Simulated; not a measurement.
Reactions of `N[SiH2]C(O)F`.

Program: an electronic-structure code. Geometries: PBE0-D4/def2-TZVP. ΔE: electronic, gas phase. CCSD(T)/CBS is the MP2 limit (def2-TZVPP, def2-QZVPP) plus CCSD(T) − MP2 in def2-TZVPP, frozen cores. This one scheme is used for every species. One conformer a species, not always the lowest.

(1) Order these by ΔE at CCSD(T)/CBS, lowest first. (Best estimate.)
A. `N[SiH2]C(O)F` + `N[SiH](N)Cl` → `N[SiH2]N[SiH](N)Cl` + `OCF`
B. `N[SiH2]C(O)F` + `BN` → `NB[SiH2]N` + `OCF`
C. `N[SiH2]C(O)F` → `NC(F)[SiH2]O`
D. `N[SiH2]C(O)F` + SiH₄ → `N[SiH2]C(F)[SiH3]` + H₂O
E. `N[SiH2]C(O)F` → `OCF` + `N[SiH]`
F. `N[SiH2]C(O)F` + SiH₄ → `OC(F)[SiH2][SiH3]` + NH₃
G. `N[SiH2]C(O)F` + `C1=CC1` → `OC(F)C1C=C1` + `N[SiH3]`

Largest T1 diagnostic: 0.015, for `N[SiH]`.

Answers

(1) A (-0.98 eV), C (-0.53 eV), D (-0.39 eV), G (-0.07 eV), B (+0.11 eV), F (+0.58 eV), E (+1.42 eV).

Wall times of runs on species here: MP2/def2-QZVPP single point (9 runs), 4.3 to 31 s each. They ran on 2 to 4 threads of various AMD EPYC, Arm Neoverse and Intel Xeon processors (where recorded), plus one NVIDIA H100 GPU for one of the runs. Some shared hosts and GPUs; development build.
